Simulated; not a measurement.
The numbers below are computed, except where a source is named.
All-electron atom: the actinium ion Ac+ in [Rn] 7s2 (the NIST ground configuration). Code: a radial shooting solver on a logarithmic mesh with Libxc functionals. Model: Dirac Kohn-Sham, PBE, spin-unpolarised, spherical densities, point nucleus.

Spin-orbit splittings of the eigenvalues, e(l+1/2) - e(l-1/2), with zeta = 2 splitting/(2l+1) and mean radii in bohr:

\begin{tabular}{lrrrrr}
shell & occ. & splitting (eV) & zeta (eV) & <r> j=l-1/2 & <r> j=l+1/2 \\ \hline
2p & 6 & 3251 & 2168 & 0.04832 & 0.05815 \\
3p & 6 & 742.5 & 495.0 & 0.1455 & 0.1632 \\
3d & 10 & 153.1 & 61.23 & 0.1410 & 0.1463 \\
4p & 6 & 190.2 & 126.8 & 0.3365 & 0.3724 \\
4d & 10 & 35.24 & 14.09 & 0.3710 & 0.3819 \\
4f & 14 & 8.874 & 2.535 & 0.3761 & 0.3817 \\
5p & 6 & 42.64 & 28.43 & 0.7480 & 0.8281 \\
5d & 10 & 6.170 & 2.468 & 0.9449 & 0.9745 \\
6p & 6 & 6.827 & 4.551 & 1.798 & 2.026 \\
\end{tabular}

Timing: the run behind this took 0.22 s on one thread (processor not recorded).
